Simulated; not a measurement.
Reactions of H$_{4}$SSeSi (`S[SiH2][SeH]`).

Program: an electronic-structure code. Geometries: PBE0-D4/def2-TZVP. ΔE: electronic, gas phase. CCSD(T)/CBS adds triple-zeta CCSD(T) − MP2 to the extrapolated MP2 energy (def2 sets, frozen cores). This one scheme is used for every species. DFT in def2-TZVPP. Open shells (•) are unrestricted, without spin–orbit coupling. For Br, Ge, Se outer-core shells are correlated without core-valence functions, which leaves a few kJ/mol of doubt a bond. Scalar relativity is left out up to krypton. One conformer a species, not always the lowest.

```tsv
reaction	CCSD/CBS(def2) (kJ/mol)	ωB97X-V (kJ/mol)	B2PLYP (kJ/mol)	MP2/CBS(def2) (kJ/mol)
`S[SiH2][SeH]` + `C[SeH]` → `C[Se][SiH2]S` + H₂Se	-6	-6	-5	-9
`S[SiH2][SeH]` + `O[SiH2][CH2][GeH3]` → `O[SiH2]C[SiH2]S` + `[GeH3][SeH]`	-7	-11	-12	-4
`S[SiH2][SeH]` + `CO[SiH](C)Cl` → `CO[SiH](C)[SeH]` + `S[SiH2]Cl`	5	5	5	4
`S[SiH2][SeH]` + `B[CH](C)[GeH3]` → `BC(C)[SiH2]S` + `[GeH3][SeH]`	2	-5	-3	6
`S[SiH2][SeH]` → `[SeH]`• + `[SiH2]S`•	340	340	323	367
`S[SiH2][SeH]` + `S=C[CH2][GeH3]` → `S=C[SiH2][SeH]` + `S[CH2][GeH3]`	105	108	108	111
`S[SiH2][SeH]` + HBr → `[SeH][SiH2]Br` + H₂S	-38	-36	-36	-39
`S[SiH2][SeH]` + `[NH]1[AlH][SiH2]1` → `[SeH][SiH]1[NH][AlH]1` + `[SiH3]S`	-13	-13	-15	-14
`S[SiH2][SeH]` + `O[SiH2]O` → `O[SiH2]O[SiH2]S` + H₂Se	-56	-58	-57	-50
`S[SiH2][SeH]` + `CC[SiH2]PO` → `OP[SiH2][SeH]` + `CC[SiH2]S`	-2	-1	-3	-1
```

Task: Give the CCSD(T)/CBS values in the same order. (Best estimate.)

Result: The calculation gave: -8, -6, 5, 4, 350, 105, -37, -14, -55, -2 kJ/mol.

Largest T1 diagnostic: 0.016, for `[SiH2]S`•.

Wall-clock times of runs on species here (2 to 14 atoms): PBE0-D4/def2-TZVPP single point (28 runs), 0.25 to 6.5 s each on 2 to 4 threads, plus one NVIDIA H100 GPU for one of the runs; PBE0-D4/def2-TZVP vibrational analysis (22 runs), 2.9 s to 5.7 min each on 2 to 4 threads. They ran on various AMD EPYC, Arm Neoverse and Intel Xeon processors (where recorded). Some hosts and some GPUs were shared with other jobs. The program was a development build.
